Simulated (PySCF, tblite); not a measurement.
Isomers of C7H5P, one GFN2-xTB conformer each. Single-point energies are computed at PBE0/pcSseg-1 (PySCF, gas phase, no added dispersion term), electronic only.

| SMILES | GFN2-xTB relative energy (kJ/mol) |
| --- | --- |
| C#Cc1cccpc1 | 89.4 |
| C#Cc1ccpcc1 | 88.1 |
| C#Cc1ccccp1 | 89.8 |
| P#Cc1ccccc1 | 0.0 |

Problem. What does PBE0/pcSseg-1 give for the same structures?

Solution. 
| SMILES | PBE0/pcSseg-1 E (Eh) | PBE0/pcSseg-1 (kJ/mol) | GFN2-xTB (kJ/mol) | point group |
| --- | --- | --- | --- | --- |
| P#Cc1ccccc1 | -610.55904 | 0.0 | 0.0 | C2v |
| C#Cc1ccpcc1 | -610.51995 | 102.6 | 88.1 | C2v |
| C#Cc1ccccp1 | -610.51986 | 102.9 | 89.8 | Cs |
| C#Cc1cccpc1 | -610.51859 | 106.2 | 89.4 | Cs |

Both levels put the same isomer lowest; measured from each level's own lowest isomer, the values differ by up to 16.8 kJ/mol (C#Cc1cccpc1: 89.4 against 106.2). As drawn, the highest has a C≡C bond, which the lowest lacks. Neighbours about 10 kJ/mol apart or less (C#Cc1ccpcc1 and C#Cc1ccccp1; C#Cc1ccccp1 and C#Cc1cccpc1) can change places with a better method, another conformer or zero-point energy.

Problem. Which frontier levels, dipoles and rotational constants go with these structures?

Solution. 
```csv
SMILES,"HOMO (eV, PBE0/pcSseg-1)",LUMO (eV),dipole (D),"A, B, C (MHz)"
P#Cc1ccccc1,-6.79,-1.98,1.94,"5740, 947.7, 813.4"
C#Cc1ccpcc1,-6.92,-2.03,1.16,"5150, 1146, 937.2"
C#Cc1ccccp1,-6.95,-1.92,1.82,"3653, 1456, 1041"
C#Cc1cccpc1,-7.16,-1.76,1.43,"4012, 1281, 971.1"
```

Problem. What happens when harmonic zero-point energies from GFN2-xTB frequencies are added?

Solution. 
```csv
SMILES,ZPE (kJ/mol),electronic (kJ/mol),with ZPE (kJ/mol)
P#Cc1ccccc1,244.9,0.0,0.0
C#Cc1ccpcc1,236.7,102.6,94.4
C#Cc1ccccp1,236.9,102.9,94.8
C#Cc1cccpc1,236.8,106.2,98.1
```

The zero-point energies span 8.2 kJ/mol. The order is unchanged.

Wall time of the runs with 13 atoms in the input: PBE0/pcSseg-1 NMR shielding in PySCF (4 runs), 17 to 31 s each. They ran on one thread of various Arm Neoverse and Intel Xeon processors. The hosts were shared with other jobs.
